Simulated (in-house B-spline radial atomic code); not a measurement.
PBEsol excitations of the protactinium ion Pa⁵⁺

Method: PBEsol. Computed with a B-spline radial code for spherical atoms: linear response of the closed shell [Xe] 4f14 5d10 6s2 6p6 with the functional's adiabatic kernel; scalar-relativistic (spin-free one-electron X2C), finite nucleus, no spin-orbit coupling, no double excitations, S, P, D and F terms only; shells from n = 4 respond. Only terms of natural parity with L up to 3 were computed.

Spin-orbit coupling is strong here, so these LS terms don't match observed levels.

Command:
```bash
python run_td.py task.json out
```
Settings (radii: box in bohr, nucleus in fm):
```
Z                        91
electrons                86
configuration            [Xe] 4f14 5d10 6s2 6p6
hamiltonian              x2c
method                   pbesol
box_radius               16.35
rms_radius               5.69952
intervals                70
```

Time taken, with all properties: 7 s on 1 thread of Arm Neoverse N1, with other jobs on the host.

The lowest states, in the order of their Tamm-Dancoff energies; the method's threshold (minus the highest occupied level) is 70.21 eV. Labels give the largest channel, * marks a mixed state, and oscillator strengths are full-response dipole values. Semilocal kernels can invert the small singlet-triplet splittings of Rydberg terms. Energies in eV:

| state | full response | Tamm-Dancoff | oscillator strength |
| --- | --- | --- | --- |
| 6p → 5f 3D | 16.107 | 16.168 | - |
| 6p → 5f 1D | 19.249 | 19.484 | - |
| 6p → 6d 3P | ? | ? | - |
| 6p → 6d 3F | 25.842 | 25.901 | - |
| 6p → 6d 1F | 27.326 | 27.354 | - |
| 6p → 7s 3P | ? | ? | - |

(1) Where does 6p → 6d 3P lie?

(2) Where does 6p → 7s 3P lie?

(3) How large is the singlet-triplet splitting of 6p → 5f (D terms) in Tamm-Dancoff?

(4) What polarisabilities and dispersion coefficient does the method give?

Answers

(1) At 25.476 eV in full response, 25.536 eV in Tamm-Dancoff.

(2) At 31.14 eV in full response, 31.15 eV in Tamm-Dancoff.

(3) 3.32 eV, from the unrounded values.

(4) Dipole 6.055 bohr³, quadrupole 20.59 bohr⁵, C6 39.37 hartree·bohr⁶ for two such species.
